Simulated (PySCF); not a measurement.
# Two-dimensional NMR puzzle

Compound of formula C$_{8}$H$_{16}$. Correlations simulated from computed shifts and the bond graph:

HSQC (one-bond C–H):
| δH | δC |
| --- | --- |
| 1.68 | 30.7 |
| 1.57 | 37.1 |
| 1.55 | 24.1 |
| 1.28 | 44.0 |
| 1.13 | 37.1 |
| 0.99 | 22.8 |

COSY cross peaks (H two or three bonds apart, from the bond graph; peaks can be absent where the dihedral angle is near 90°):
| δH | δH |
| --- | --- |
| 1.68 | 1.57 |
| 1.68 | 1.28 |
| 1.68 | 1.13 |
| 1.68 | 0.99 |
| 1.57 | 1.55 |
| 1.57 | 1.13 |
| 1.55 | 1.13 |

HMBC (two and three bonds, from the bond graph):
| δH | δC |
| --- | --- |
| 1.68 | 44.0, 37.1, 30.7, 24.1, 22.8 |
| 1.57 | 44.0, 37.1, 30.7, 24.1, 22.8 |
| 1.55 | 37.1, 30.7 |
| 1.28 | 37.1, 30.7, 22.8 |
| 1.13 | 44.0, 37.1, 30.7, 24.1, 22.8 |
| 0.99 | 44.0, 37.1, 30.7 |

PySCF 2.14.0 with density-fitted response routines calculation with geometry: GFN2-xTB and σ from GIAO-PBE0/pcSseg-1; one conformer, in vacuum, no relativistic terms, one averaged value for each set of equivalent atoms.

Shifts are taken against calculated references (same method and geometry level): $^{1}$H (σref 31.72), $^{13}$C (σref 186.93) vs TMS.

Exchangeable hydrogens are left out of these lists.

Q: Which molecule is this?

A: SMILES C[C@@H]1CCC[C@@H](C)C1.

Mapped SMILES: `[CH3:1][C@@H:2]1[CH2:3][CH2:4][CH2:5][C@@H:6]([CH3:7])[CH2:8]1`; H(Xn) means a hydrogen on atom n. Ha(C3), Ha(C5) are cis to C1 on the ring; Hb(C3), Hb(C5) are trans to C1 on the ring.

- δC 44.0 is C8, an sp3 CH2 in a ring (δH 1.28).
- δC 37.1 is C3/C5, an sp3 CH2 in a ring (δH 1.57, 1.13).
- δC 30.7 is C2/C6, an sp3 CH in a ring (δH 1.68).
- δC 24.1 is C4, an sp3 CH2 in a ring (δH 1.55).
- δC 22.8 is C1/C7, a methyl carbon (δH 0.99).
- COSY links 1.68–1.57, 1.68–1.28, 1.68–1.13, 1.68–0.99, 1.57–1.55, 1.57–1.13.

The shifts were computed for this structure.

Shifts are as computed. Against solution values, carbons near 30 ppm lie about +3 ppm off and those near 130 ppm about +5 ppm. Of 1211 compounds with measured shifts, 218 miss one by over three times the rms of a fit or turn the order of signals round; such compounds aren't used in these exercises.

Time and hardware: the PBE0/pcSseg-1 NMR shielding run behind this (24 atoms in its input) took 40 s (wall time) on one thread (processor not recorded).
